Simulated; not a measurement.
All-electron atom: Cl+ in [Ne] 3s2 3p4.

Method: scalar-relativistic Kohn-Sham, r2SCAN, spin-polarised, spherical densities, finite nucleus; open shells are filled with parallel spins first; meta-GGA in the generalised Kohn-Sham scheme; Fermi nuclear charge, rms radius 3.3654 fm; computed with a radial shooting solver on a logarithmic mesh with Libxc functionals.

Energy parts (eV):
part                      energy
total                 -12547.555
kinetic                12605.354
electron-nucleus      -29730.464
Hartree                 5337.170
exchange-correlation    -759.616

Orbitals (lengths in bohr, moments of r in powers of bohr):
| orbital | occ. | eigenvalue (eV) | <r^2> | <r^4> |
|---|---|---|---|---|
| 1s up | 1 | -2778.982 | 0.01114 | 0.0003215 |
| 1s down | 1 | -2778.469 | 0.01114 | 0.0003212 |
| 2s up | 1 | -270.7801 | 0.2325 | 0.09769 |
| 2s down | 1 | -270.5085 | 0.2324 | 0.09716 |
| 2p up | 3 | -207.7123 | 0.2054 | 0.09039 |
| 2p down | 3 | -207.1490 | 0.2053 | 0.08975 |
| 3s up | 1 | -34.2649 | 2.559 | 10.68 |
| 3s down | 1 | -31.2849 | 2.631 | 11.45 |
| 3p up | 3 | -20.8749 | 3.336 | 19.38 |
| 3p down | 1 | -18.0976 | 3.533 | 22.43 |

The highest occupied level is 3p down at -18.098 eV. The density falls to 0.001 e/bohr^3 at r = 3.54 bohr. Summed over all electrons, <r^2> = 20.45 bohr^2, which gives a Langevin (diamagnetic) susceptibility term of -16.2 x 10^-6 cm^3/mol.

Time and hardware: the calculation behind this took 0.19 s of wall time on one thread (processor not recorded).
